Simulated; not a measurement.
Stepwise reaction of `C[S][Zn][S]C` with hydrogen, as a gas-phase model of exchange steps in deposition or etching. ΔE in kJ/mol; ΔG adds harmonic PBE0-D4 terms to CCSD(T)/CBS, at 1 bar.

Isolated molecules relaxed with PBE0-D4/def2-TZVP; ΔE leaves out vibrations. CCSD(T)/CBS is the MP2 limit (def2-TZVPP, def2-QZVPP) plus CCSD(T) − MP2 in def2-TZVPP, frozen cores. This one scheme is used for every species. Functionals use def2-TZVPP. B3LYP here is the variant with VWN-RPA as its local correlation; programs differ in this. Scalar relativity is left out up to krypton. One conformer a species, not always the lowest.

```tsv
step	reaction	PBE-D4	B3LYP-D4	ωB97M-V	CCSD(T)/CBS	ΔG(500 K)
1	`C[S][Zn][S]C` + H₂ → `C[S][ZnH]` + CH₃SH	65.0	61.6	58.5	70.2	57.2
```

**Question.** Give the row of step 2, `C[S][ZnH]` + H₂ → `[ZnH2]` + CH₃SH. (Best estimate.)

**Answer.** Computed: 
```
step                             reaction  PBE-D4  B3LYP-D4  ωB97M-V  CCSD(T)/CBS  ΔG(500 K)
   2  `C[S][ZnH]` + H₂ → `[ZnH2]` + CH₃SH    69.2      65.1     63.1         72.9       72.0
```

**Question.** By hand: ΔE of the 2 steps together at CCSD(T)/CBS.

**Answer.** (70.2) + (72.9) = 143.1 kJ/mol, or 71.6 kJ/mol a step.

In ΔE the steps differ by no more than 2.7 kJ/mol. All are uphill at CCSD(T)/CBS. ΔG lies between 57.2 and 72.0 kJ/mol a step. PBE-D4 differs from CCSD(T)/CBS by -5.2 to -3.7 kJ/mol a step. Isolated molecules leave out the surface, adducts and barriers. Largest T1 diagnostic: 0.016.

Wall-clock times of runs on species here (2 to 11 atoms): CCSD(T)/def2-TZVPP single point (2 runs), 0.1 to 1.4 s each on 2 to 4 threads; PBE0-D4/def2-TZVP vibrational analysis (5 runs), 0.15 to 90 s each on 2 to 4 threads, plus one NVIDIA H100 GPU for one of the runs. They ran on various AMD EPYC, Arm Neoverse and Intel Xeon processors (where recorded). Some hosts and some GPUs were shared, so the times are rough. The program was a development build.
